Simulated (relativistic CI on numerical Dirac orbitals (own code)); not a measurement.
# Bh LXXV: q coefficients and field-shift factors

Computed by Dirac-Coulomb-Breit CI, orbitals from a KLI potential per configuration, derivatives by finite differences, unscaled Slater integrals, QED left out (own radial code, finite nucleus).

CI space (outside the closed core [Ar] 3d10): 4s²4p³, 4s²4p²4d, 4s4p⁴, 4s²4p4d², 4s²4p²4f, 4p⁵, 4s4p³4d, 4s²4p4f². Levels of other configurations are missing.

With x = (α/α₀)² − 1 an excitation energy changes as ω = ω₀ + qx; K = 2q/ω₀ is the relative enhancement. Terms are leading LS components, so labels can repeat. The field-shift factor is F = δν/δ⟨r²⟩ for the transition from the lowest level.

Lowest level 4s²4p³ ²P°3/2.

| Level | ω₀ (cm⁻¹) | q (cm⁻¹) | K | F (GHz/fm²) |
| --- | --- | --- | --- | --- |
| 4s²4p²4d ²D3/2 | 2274106 | 191800 | 0.169 | 327 |
| 4s²4p²4d ²D5/2 | 3476993 | 1.362e+06 | 0.784 | 515 |
| 4s²4p³ ⁴S°3/2 | 5755653 | 9.534e+06 | 3.31 | -13100 |
| 4s²4p³ ²D°5/2 | 5804295 | 7.421e+06 | 2.56 | -10400 |
| 4s²4p²4f ²F°5/2 | 5905679 | 3.465e+06 | 1.17 | -1970 |
| 4s²4p³ ²P°1/2 | 5921013 | 9.526e+06 | 3.22 | -13100 |
| 4s²4p²4f ²F°7/2 | 6263978 | 1.707e+06 | 0.545 | 896 |
| 4s4p⁴ ⁴P5/2 | 7414905 | 9.986e+06 | 2.69 | -67000 |
| 4s4p⁴ ²S1/2 | 7635833 | 9.979e+06 | 2.61 | -64900 |
| 4s4p⁴ ²P3/2 | 7645987 | 9.938e+06 | 2.6 | -61200 |
| 4s²4p²4d ⁴F5/2 | 8016418 | 9.713e+06 | 2.42 | -12900 |
| 4s²4p²4d ⁴D1/2 | 8031005 | 9.725e+06 | 2.42 | -13000 |
| 4s²4p²4d ⁴F3/2 | 8033701 | 9.726e+06 | 2.42 | -13800 |

At this charge energies of transitions that change n are usually good to better than 1 %, and those within a shell (Δn = 0) to a few per cent.
